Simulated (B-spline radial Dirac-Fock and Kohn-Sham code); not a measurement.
# Radiative decay of the M5 hole in Fm³⁺

System: Fm³⁺ in the configuration 1s2 2s2 2p6 3s2 3p6 3d10 4s2 4p6 4d10 4f14 5s2 5p6 5d10 5f11 6s2 6p6, inside a Watson sphere of charge -3 and radius 2.4 Å (a model of the Madelung potential; inside it an electron's potential energy is raised by 18.0 eV).

Input of the calculation (task.json; shells as n, l, electrons):

```json
{"items": [{
  "Z": 100,
  "q": 3,
  "cfg": [[1, 0, 2], [2, 0, 2], [2, 1, 6], [3, 0, 2], [3, 1, 6], [3, 2, 10], [4, 0, 2], [4, 1, 6], [4, 2, 10], [4, 3, 14], [5, 0, 2], [5, 1, 6], [5, 2, 10], [5, 3, 11], [6, 0, 2], [6, 1, 6]],
  "A": 257,
  "rrms": 5.8852,
  "watson": [-3, 2.4],
  "do": ["binding", "quiet", "decay"],
  "holes": ["K", "L1", "L2", "L3", "M1", "M2", "M3", "M4", "M5", "N1", "N2", "N3", "N4", "N5", "N6", "N7"]
}]}
```

Command: `python xray_run.py task.json out`

Calculated with a radial atomic solver, using independent-particle rates on relativistic LDA orbitals of the hole state (multipoles up to L = 3, Coulomb Auger matrix elements, transition energies from Dirac-Fock).

```
 line  multipole  energy (eV)  width (meV)  share (%)
  Mζ1         E1       3110.0         7.28       2.50
  Mα2         E1            –         12.6       4.31
  Mα1         E1            –          246       84.5
M5-O3         E1       4216.5         1.80      0.618
M5-P3         E1       4477.3        0.290     0.0994
M5-O6         E1       4491.0         1.13      0.387
M5-O7         E1       4493.2         21.9       7.52
```

The listed lines hold 100.0 % of the radiative rate. A dash stands for an energy that rests on an unreliable hole state. The radiative width is 0.291 eV in the length form and 0.292 eV in the velocity form; the two differ because the transition energies are not eigenvalue differences of the potential that gave the orbitals.
